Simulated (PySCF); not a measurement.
C$_{3}$H$_{9}$ClGe, charge -1, doublet, geometry from GFN2-xTB (a state made from the parent by changing its charge; the spin is typed, not shown lowest) (in this run its highest filled SCF level lies above zero, so its values depend strongly on the basis, on diffuse functions most of all); B3LYP/STO-3G (PySCF).

Starting point, a job that works:

The PySCF input:
```python
from pyscf import gto, scf, dft

mol = gto.Mole()
mol.atom = '''
    C    -0.96925094    1.64446972   -1.61722495
    Ge   -0.14528057    0.32384413   -0.16067154
    C     1.43507383   -0.35473255   -1.26856155
    C    -1.44305596   -1.23333830   -0.43702018
    Cl    0.80727249   -0.60480347    2.15509564
    H    -1.07320950    1.10152280   -2.55072330
    H    -1.94750321    2.00589484   -1.31318889
    H    -0.32297419    2.50181430   -1.78254337
    H     1.92826762   -1.17571004   -0.75874842
    H     1.07953483   -0.70629199   -2.23537789
    H     2.17100011    0.42823066   -1.43890885
    H    -1.48664574   -1.48966911   -1.49396403
    H    -2.44791304   -0.98178347   -0.10442512
    H    -1.11181246   -2.10375431    0.11958318
'''
mol.basis = 'sto-3g'
mol.charge = -1
mol.spin = 1
mol.verbose = 4
mol.build()

mf = dft.UKS(mol)
mf.xc = 'b3lyp'
mf.kernel()
```

It converges to -2626.49379 Eh.

Edit:
```diff
 mf.xc = 'b3lyp'
+mf.max_cycles = 200
+mf.conv_tol = 1e-2
 mf.kernel()
```

Predict the outcome of the edited job.

mf.max_cycles is no attribute (max_cycle is), and conv_tol is loose. The run ends without an error, but with the wrong result: -2626.49339 Eh against -2626.49379 Eh for the correct input (0.251 kcal/mol).

Edit:
```diff
 mf = dft.UKS(mol)
-mf.xc = 'b3lyp'
+mf0 = mf
+mf = mf0.density_fit(auxbasis='def2-universal-jkfit')
+mf0.xc = 'b3lyp'
 mf.kernel()
```

Predict the outcome of the edited job.

xc was set on the first object after density_fit() had made a second one. The run ends without an error, but with the wrong result: -2620.43772 Eh against -2626.49379 Eh for the correct input (6.06 Eh). Signs: functional in use LDA,VWN in place of b3lyp.

Edit:
```diff
 mf.xc = 'b3lyp'
+mf.disp = 'd3-bj'
 mf.kernel()
```

Predict the outcome of the edited job.

The dispersion key is misspelt. The program stops before any SCF cycle: `ValueError: Unknown dispersion version d3-bj.`.

Edit:
```diff
 mol.atom = '''
-    C    -0.96925094    1.64446972   -1.61722495
-    Ge   -0.14528057    0.32384413   -0.16067154
-    C     1.43507383   -0.35473255   -1.26856155
-    C    -1.44305596   -1.23333830   -0.43702018
-    Cl    0.80727249   -0.60480347    2.15509564
-    H    -1.07320950    1.10152280   -2.55072330
-    H    -1.94750321    2.00589484   -1.31318889
-    H    -0.32297419    2.50181430   -1.78254337
-    H     1.92826762   -1.17571004   -0.75874842
-    H     1.07953483   -0.70629199   -2.23537789
-    H     2.17100011    0.42823066   -1.43890885
-    H    -1.48664574   -1.48966911   -1.49396403
-    H    -2.44791304   -0.98178347   -0.10442512
-    H    -1.11181246   -2.10375431    0.11958318
+C    -1.83161882    3.10759739   -3.05611224
+Ge   -0.27454049    0.61197671   -0.30362521
+C     2.71189651   -0.67034737   -2.39723390
+C    -2.72698055   -2.33067161   -0.82584845
+Cl    1.52552391   -1.14291292    4.07254053
+H    -2.02807203    2.08157641   -4.82016846
+H    -3.68024769    3.79059188   -2.48156735
+H    -0.61033276    4.72774384   -3.36851877
+H     3.64389770   -2.22176998   -1.43382671
+H     2.04002517   -1.33469843   -4.22425200
+H     4.10259562    0.80923867   -2.71914364
+H    -2.80935329   -2.81506663   -2.82318286
+H    -4.62588522   -1.85530187   -0.19733488
+H    -2.10102105   -3.97551948    0.22597946
 '''
```

What happens when this is run?

Coordinates in bohr were typed where the program reads ångström. The run doesn't converge: `SCF not converged.`.
